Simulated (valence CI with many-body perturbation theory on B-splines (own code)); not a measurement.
# Rn4+: electric-dipole lines

Level of theory: relativistic CI+MBPT: four valence electrons over a frozen Dirac-Fock core [Xe] 4f14 5d10, radial functions for each j: 11 s, 11 p, 10 d, 8 f, 5 g, 2 h, with the one-electron correlation potential Σ1, the two-electron term Σ2, the three-electron term Σ3, Breit, model QED; selected CI, second order for the rest, scaled by the run's own slope (own B-spline code, finite nucleus).

No measured levels were compared; by estimate levels hold to about 250 cm⁻¹ or 0.2 % of their energy and the worst to 1 %, as in measured heavy ions of charge 2 to 7; those with d or f electrons hold less well. Among the levels kept, up to 280 cm⁻¹ of a level comes from second order outside the variational space, and about a tenth of that is noise between levels of different J, which matters for small intervals. The list stops below the first excitations out of the core.

Lines 351 to 374 of 374 in falling wavelength, among levels below 34.258 eV, chosen from the strongest by gf and those to the six lowest levels. Wavelengths and rates use the calculated energies, so an error of 400 cm⁻¹ moves a line at 558.8 Å by 0.22 % and its rate by three times that or more. Electric multipoles are in the length gauge, E1 and E2 with the static RPA response of the core. Weak lines are less certain than strong ones. Lines between different terms over intervals too small for the method are left out, as are lines whose strength nearly cancels. The highest levels of a list are the least certain.

Levels are named by their leading jj configuration (3d3/2^4 stands for four electrons in 3d with j = 3/2), which in mixed levels can hold well under half, so a name can repeat and another be missing. Letters in brackets count levels of one name in rising energy.

```
λ vac (Å)                       Upper                   Lower   A (s⁻¹)  log gf  Branch %
    558.8      (6s^2 6p3/2 6d5/2) J=2  (6s^2 6p1/2 6p3/2) J=1  1.17e+08   -1.56      13.2
    554.6      (6s^2 6p3/2 6d3/2) J=3  (6s^2 6p1/2 6p3/2) J=2  1.61e+10    0.72      95.8
    551.8      (6s^2 6p3/2 6d3/2) J=2  (6s^2 6p1/2 6p3/2) J=2  1.65e+10    0.58      69.9
    550.8      (6s^2 6p3/2 6d3/2) J=1  (6s^2 6p1/2 6p3/2) J=2  1.72e+09   -0.63       8.9
    546.6      (6s^2 6p1/2 6d3/2) J=1      (6s^2 6p1/2^2) J=0  1.95e+10    0.42      97.3
    535.7      (6s^2 6p3/2 6d3/2) J=2  (6s^2 6p1/2 6p3/2) J=1  7.08e+09    0.18      30.0
    534.8      (6s^2 6p3/2 6d3/2) J=1  (6s^2 6p1/2 6p3/2) J=1  1.74e+10    0.35      89.2
    531.8         (6s^2 6p1/2 7s) J=1      (6s^2 6p1/2^2) J=0  5.85e+09   -0.13      64.5
    530.6     (6s^2 6p3/2 7s) J=1 [a]  (6s^2 6p1/2 6p3/2) J=2  4.32e+09   -0.26      90.5
    529.6      (6s^2 6p3/2 6d3/2) J=0  (6s^2 6p1/2 6p3/2) J=1  1.76e+10   -0.13     100.0
    523.5         (6s^2 6p3/2 7s) J=2  (6s^2 6p1/2 6p3/2) J=2  1.83e+09   -0.43      38.0
    518.7      (6s^2 6p3/2 6d5/2) J=3  (6s^2 6p1/2 6p3/2) J=2  1.11e+09   -0.51       5.9
    516.3  (6s 6p1/2 6p3/2^2) J=1 [a]      (6s^2 6p1/2^2) J=0  2.94e+08   -1.45       5.3
    515.7     (6s^2 6p3/2 7s) J=1 [a]  (6s^2 6p1/2 6p3/2) J=1  2.24e+07   -2.57       0.5
    509.0         (6s^2 6p3/2 7s) J=2  (6s^2 6p1/2 6p3/2) J=1  1.87e+09   -0.44      38.9
    498.8     (6s^2 6p3/2 7s) J=1 [b]  (6s^2 6p1/2 6p3/2) J=2  3.07e+08   -1.46       1.6
    490.1  (6s 6p1/2 6p3/2^2) J=1 [b]      (6s^2 6p1/2^2) J=0  3.83e+06   -3.38       0.0
    485.3            (6s 6p3/2^3) J=2  (6s^2 6p1/2 6p3/2) J=1  1.94e+06   -3.46       0.0
    467.6            (6s 6p3/2^3) J=1  (6s^2 6p1/2 6p3/2) J=2  1.97e+07   -2.71       0.1
    456.0            (6s 6p3/2^3) J=1  (6s^2 6p1/2 6p3/2) J=1  2.63e+06   -3.61       0.0
    451.6      (6s^2 6p3/2 6d3/2) J=1      (6s^2 6p1/2^2) J=0  7.85e+06   -3.14       0.0
    437.9     (6s^2 6p3/2 7s) J=1 [a]      (6s^2 6p1/2^2) J=0  3.04e+06   -3.58       0.1
    416.0     (6s^2 6p3/2 7s) J=1 [b]      (6s^2 6p1/2^2) J=0  1.05e+07   -3.09       0.1
    394.0            (6s 6p3/2^3) J=1      (6s^2 6p1/2^2) J=0  1.18e+06   -4.08       0.0
```

Cost: the calculation behind this took 3.7 min of wall time on one thread of Intel Xeon at 2.3 GHz. The host was shared with other jobs, which can slow a run.
